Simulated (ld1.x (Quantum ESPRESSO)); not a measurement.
# Pseudopotential generation for Ge: TM, BLYP, non-relativistic.

- Element: Ge
- Generator: ld1.x (Quantum ESPRESSO) 7.5
- Type: norm-conserving Troullier–Martins (Kleinman–Bylander form)
- Functional: BLYP
- Relativity: non-relativistic
- Frozen core: [Ar] 3d10
- Valence charge: 4
- Reference configuration: 4s2 4p2
- Partial waves: 4s (bound): rc 1.80 bohr; 4p (bound): rc 1.85 bohr; 4d channel at 0.05 Ry: rc 1.55 bohr
- Local potential: the d channel
- Core correction: Bessel-smoothed model core, default radius (core density twice the valence density)

What the tests gave:

| Item | Value |
| --- | --- |
| Cutoffs needed | 30 Ry and 40 Ry (the cutoffs (Ry, on a coarse ladder) from which the occupation-weighted sum of valence levels, in a spherical-Bessel basis at the reference potential, stays within 10 and 1 mRy of its value at 400 Ry) |
| Ghost test | ghost states, extra bound levels that the all-electron valence spectrum of the same l lacks: s at -849.6 eV, p at -404.8 eV; a true bound ghost makes a file unfit for plane-wave use (spherical-Bessel basis up to 400 Ry, 20 bohr box) |
| Configuration tests | 2 of 7 tests not solved or not reliable; not counted: 4s2 4p0 (solver errors, printed error -22.5 eV); 4s1 4p0 (solver errors, printed error -6.5 eV) |

Generation and tests took about 1.8 s on one core of a shared server CPU.
